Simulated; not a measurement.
Results of a calculation; reference values are marked as such.
Species: neutral copper. Configuration: [Ar] 3d9 4s1 4p1 (not the ground configuration). Level of theory: non-relativistic Kohn-Sham, revTPSS, spin-polarised, spherical densities, point nucleus; open shells are filled with parallel spins first; meta-GGA in the generalised Kohn-Sham scheme (a radial shooting solver on a logarithmic mesh with Libxc functionals).

Local quantities along the radius. ELF = 1/(1 + alpha^2) is the electron localisation function; alpha = (tau - tau_W)/tau_unif compares the Pauli kinetic energy density with that of the uniform gas (summed over spins); -r V(r) is the screened charge that the Kohn-Sham potential of spin up presents (atomic units); r v_xc is r times the local exchange-correlation potential of spin up (hartree bohr, multiplicative part alone); 4 pi r^2 rho is in e/bohr.

| r (bohr) | ELF | alpha | -r V(r) | r v_xc | 4 pi r^2 rho |
|---|---|---|---|---|---|
| 0.002004 | 1.000 | 0.01534 | 28.98 | -0.2493 | 0.7484 |
| 0.002652 | 1.000 | 0.01613 | 28.90 | -0.2596 | 1.262 |
| 0.003509 | 1.000 | 0.01725 | 28.80 | -0.2728 | 2.102 |
| 0.00468 | 1.000 | 0.01891 | 28.66 | -0.2902 | 3.494 |
| 0.006193 | 1.000 | 0.02129 | 28.48 | -0.3112 | 5.604 |
| 0.00826 | 0.999 | 0.02506 | 28.24 | -0.3379 | 8.844 |
| 0.01093 | 0.999 | 0.03094 | 27.93 | -0.3688 | 13.27 |
| 0.01446 | 0.998 | 0.04093 | 27.52 | -0.4044 | 18.95 |
| 0.01929 | 0.996 | 0.06002 | 26.99 | -0.4446 | 25.56 |
| 0.02552 | 0.990 | 0.09807 | 26.33 | -0.4847 | 31.41 |
| 0.03403 | 0.966 | 0.1887 | 25.49 | -0.5221 | 34.80 |
| 0.04503 | 0.854 | 0.4129 | 24.48 | -0.5426 | 34.07 |
| 0.05958 | 0.530 | 0.9417 | 23.24 | -0.5168 | 30.32 |
| 0.07947 | 0.287 | 1.575 | 21.74 | -0.5094 | 27.78 |
| 0.1051 | 0.392 | 1.245 | 20.15 | -0.6457 | 31.01 |
| 0.1402 | 0.696 | 0.6609 | 18.31 | -0.8441 | 38.04 |
| 0.1856 | 0.811 | 0.4834 | 16.27 | -0.9603 | 39.20 |
| 0.2455 | 0.663 | 0.7126 | 13.95 | -0.8468 | 29.94 |
| 0.3275 | 0.236 | 1.801 | 11.49 | -0.7166 | 19.22 |
| 0.4333 | 0.328 | 1.432 | 9.277 | -0.9052 | 18.63 |
| 0.5779 | 0.709 | 0.6404 | 7.023 | -1.153 | 22.42 |
| 0.7646 | 0.766 | 0.5524 | 5.006 | -1.212 | 19.31 |
| 1.012 | 0.614 | 0.7937 | 3.392 | -1.051 | 11.19 |
| 1.349 | 0.299 | 1.530 | 2.296 | -0.8707 | 4.800 |
| 1.785 | 0.173 | 2.190 | 1.634 | -0.7680 | 2.103 |
| 2.381 | 0.316 | 1.470 | 1.319 | -0.8449 | 1.145 |
| 3.151 | 0.533 | 0.9362 | 0.9817 | -0.7581 | 0.6741 |
| 4.169 | 0.485 | 1.030 | 0.7077 | -0.6239 | 0.3262 |
| 5.56 | 0.231 | 1.826 | 0.4522 | -0.4293 | 0.1094 |
| 7.357 | 0.062 | 3.897 | 0.3574 | -0.3529 | 0.02684 |
| 9.812 | 0.008 | 10.93 | 0.2855 | -0.2850 | 0.003948 |
| 12.98 | 0.000 | 49.31 | 0.1477 | -0.1477 | 0.0002935 |

On this mesh the ELF has minima near r = 0.079, 0.38, 1.8 bohr, which separate the shells, and maxima near 0.19 (0.81), 0.66 (0.77), 3.6 (0.55).

Run time: the calculation behind this took 0.19 s on one thread (processor not recorded).
